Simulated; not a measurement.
Exchange energies: the exact (Fock) value of the Kohn-Sham orbitals and density-functional approximations, as 100 (|E| - |E exact|)/|E exact|, negative where the magnitude is too small. Species: Ga3+ [Ar] 3d10; Te4+ [Kr] 4d10 5s2; Cl2+ [Ne] 3s2 3p3; Re2+ [Xe] 4f14 5d5; Be [He] 2s2. Method: non-relativistic Kohn-Sham, PBE, spin-polarised, spherical densities, point nucleus; computed with a radial shooting solver on a logarithmic mesh with Libxc functionals. Every spin shell is full or empty, so the densities are truly spherical. Functionals are evaluated on that one density, not self-consistently.

functional           Ga3+      Te4+      Cl2+      Re2+        Be
exact (hartree)  -72.7703  -167.601  -26.8943  -309.684  -2.65953
LDA                 -5.79     -4.80     -7.88     -3.83    -13.15
PBE                 -0.29     -0.42     -0.56     -0.26     -0.98
revPBE              -0.06     -0.28     -0.15     -0.17     +0.32
AM05                -5.24     -4.47     -6.90     -3.62    -10.31
B86b                +0.21     -0.01     +0.06     +0.10     -0.10
G96                 +0.46     +0.35     +0.08     +0.55     -0.18
EV93                +0.34     -0.29     +1.16     -0.40     +4.89
TPSS                +0.11     -0.30     +0.19     -0.32     +0.50

Run times: 5 timed runs behind this took 0.1 to 0.31 s of wall time each (median 0.17 s), on one thread (processor not recorded).
